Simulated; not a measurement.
Problem. Cf, 98 electrons, occupied as [Rn] 5f10 7s2 (the NIST ground configuration). Method: scalar-relativistic Kohn-Sham, BLYP, spin-unpolarised, spherical densities, point nucleus; computed with a radial shooting solver on a logarithmic mesh with Libxc functionals. Some entries of the table are withheld. Estimate them.

orbital  occ.  eigenvalue (hartree)  r(max) (bohr)  <r> (bohr)
1s          2             -4992.284       0.007183     0.01236
2s          2             -956.7070        0.04360     0.05189
2p          6             -774.2460        0.03806     0.04935
3s          2                   (1)         0.1240      0.1341
3p          6             -196.4685         0.1286      0.1400
3d         10             -157.7377         0.1055      0.1278
4s          2                   (2)         0.2754      0.2886
4p          6             -48.76734         0.2978      0.3140
4d         10             -34.02391            (3)      0.3247
4f         14             -18.92246         0.2576      0.3156
5s          2             -14.78733         0.5627      0.5885
5p          6              -9.62715         0.6295      0.6670
5d         10              -4.63689         0.7036      0.7731
6s          2              -2.06151          1.185       1.301
6p          6              -0.87943          1.445       1.662
7s          2              -0.14303          3.259       3.928
5f         10              -0.14051         0.8712       1.206

Solution. 
(1) 3s eigenvalue (hartree): -246.3125
(2) 4s eigenvalue (hartree): -64.98306
(3) 4d r(max) (bohr): 0.3003

Timing: the calculation behind this took 0.2 s of wall time on one thread (processor not recorded).
